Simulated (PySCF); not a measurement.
## Field gradients at the hydrogen positions

Species: C₅H₁₂Si.
Geometry (PBE0-D3(BJ)/def2-SVP, Å), atoms numbered from 1 in this order:
```xyz
18
C5H12Si angstrom
Si     2.5351   -0.1675   -0.0438
C      0.9087   -0.7692    0.7019
C     -0.3137   -0.4500   -0.1403
C     -1.7252   -0.7400    0.4164
C     -2.2145    0.5501   -0.2668
C     -0.7497    1.0201   -0.3301
H      2.7430   -0.7789   -1.3946
H      3.6889   -0.5460    0.8302
H      2.5352    1.3204   -0.2023
H      0.8018   -0.3218    1.7068
H      0.9919   -1.8595    0.8586
H     -0.2175   -0.9255   -1.1329
H     -2.2031   -1.6940    0.1452
H     -1.7370   -0.6439    1.5146
H     -2.6188    0.3491   -1.2709
H     -2.9345    1.1805    0.2759
H     -0.4065    1.5553   -1.2287
H     -0.4824    1.6227    0.5540
```

Level: PBE0/pcSseg-1 (PySCF, non-relativistic); Q(2H) = 0.00286 b; rigid geometry, the same for H and D, with no vibrational averaging.

Question: Rank these positions by the coupling χzz of a deuteron there, largest first.
A. H16 (methylene hydrogen)
B. H18 (methylene hydrogen)
C. H8 (Si–H hydrogen)
D. H12 (methine hydrogen)

Answer: A (198 kHz), B (193 kHz), D (189 kHz), C (94 kHz).

Q: Give the electric field gradient Vzz (the principal value of largest size), its asymmetry and the 2H coupling at each hydrogen.

A: 
```csv
atom,bonded to,bond length (Å),Vzz (au),η,χzz (kHz)
H7,Si1,1.497,0.1394,0.01,94
H8,Si1,1.496,0.1399,0.01,94
H9,Si1,1.496,0.1400,0.01,94
H10,C2,1.105,0.2873,0.03,193
H11,C2,1.105,0.2890,0.03,194
H12,C3,1.105,0.2807,0.05,189
H13,C4,1.101,0.2934,0.00,197
H14,C4,1.102,0.2880,0.02,194
H15,C5,1.101,0.2907,0.02,195
H16,C5,1.100,0.2941,0.00,198
H17,C6,1.101,0.2932,0.00,197
H18,C6,1.103,0.2875,0.01,193
```

Q: Average by the element that carries the hydrogen.

A: on Si: 94 kHz over 3 positions, mean bond length 1.497 Å; on C: 194 kHz over 9 positions, mean bond length 1.103 Å.

Q: A static deuteron (I = 1) shows a doublet split by (3/2)χ, (3/4)χ(1 + η) and (3/4)χ(1 − η) with the field along z, y and x of the gradient. What are these for H11?

A: With |χ| = 194.2 kHz and η = 0.026: 291, 149 and 142 kHz, to first order and without motion.

Isolated species at its PBE0-D3(BJ)/def2-SVP geometry (one conformer only). With so small a basis the couplings can be 20 % off.

The run behind these numbers computed NMR shieldings as well. Time: 22 s wall. Hardware: one thread of an x86-64 server, no GPU (shared host).
